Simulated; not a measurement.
Initial-state core-level shifts of the curium ion Cm+ when its valence configuration changes from [Rn] 5f7 7s2. All-electron calculation, scalar-relativistic Kohn-Sham, PBE, spin-unpolarised, spherical densities, finite nucleus; Fermi nuclear charge, rms radius 5.8153 fm. Program: a radial shooting solver on a logarithmic mesh with Libxc functionals. Shifts are changes of the shell-averaged eigenvalues in eV (positive: less bound); the change of the density at the nucleus, which sets a Mossbauer isomer shift, is in e/bohr^3, on a base of 9.651e+06.

valence               3s       4p       4d       4f  density at nucleus
5f8 7s1           +6.554   +6.503   +6.504   +6.533              -421.3
5f6 6d2 7s1       -4.337   -4.259   -4.255   -4.298              -143.2
5f9              +11.746  +11.681  +11.684  +11.732              -730.0
5f8 7p1           +5.030   +4.974   +4.975   +5.005              -655.3
5f6.5 7s2 7p0.5   -4.424   -4.383   -4.383   -4.400              +120.7
5f7.5 7s1.5       +3.413   +3.383   +3.383   +3.399              -224.9
5f7.5 7s1 7p0.5   +2.636   +2.603   +2.604   +2.620              -344.8
5f6 6d1 7s2       -5.856   -5.771   -5.768   -5.809              +178.6
5f5 6d2 7s2      -12.085  -11.876  -11.869  -11.959              +368.6

Timing: 10 timed runs behind this needed 0.21 to 0.3 s of wall time each (median 0.27 s), on one thread (processor not recorded).
